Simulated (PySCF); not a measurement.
The PySCF input for acetamide in a triplet state (an excited state; the ground state is a closed-shell singlet):
```python
from pyscf import gto, scf, dft, solvent

mol = gto.M(
    atom='''
C    -1.21735835   -0.26145570   -0.62034408
C     0.04930435    0.31957429    0.08182206
N     1.23994571   -0.17898554   -0.55804026
O    -0.07209411    0.22247091    1.36960161
H    -1.28417928   -1.34003236   -0.47075497
H    -1.11109065   -0.03092680   -1.67682390
H    -2.09037963    0.22508281   -0.19824367
H     2.04483869    0.05490523    0.01278418
H     1.34626772    0.21539119   -1.48636066
''',
    basis='6-31g',
    spin=2,
    verbose=4,
)

mf = dft.UKS(mol)
mf.xc = 'm062x'
mf = mf.PCM()
mf.with_solvent.method = 'COSMO'
mf.with_solvent.eps = 32.613
mf.kernel()
```

**Question.** Predict the HOMO energy from M062X/6-31G, COSMO(methanol) run with PySCF.

**Answer.** -5.35 eV

**Question.** Predict the Mulliken (on the basis functions themselves) charges in atom order from M062X/6-31G, COSMO(methanol).

**Answer.** C1 -0.47, C2 0.26, N3 -0.74, O4 -0.30, H5 0.18, H6 0.19, H7 0.18, H8 0.35, H9 0.36

**Question.** Give the total energy at the level M062X/6-31G, COSMO(methanol).

**Answer.** -208.903341 Ha

**Question.** What nuclear repulsion energy does M062X/6-31G, COSMO(methanol) give?

**Answer.** 118.8515 Eh

**Question.** Estimate the <S^2> that M062X/6-31G, COSMO(methanol) returns for this input.

**Answer.** 2.005

These values belong to the state on which the SCF converged, which isn't shown to be the lowest.

**Question.** Roughly what does it cost on one core?

**Answer.** roughly 40 core-seconds.
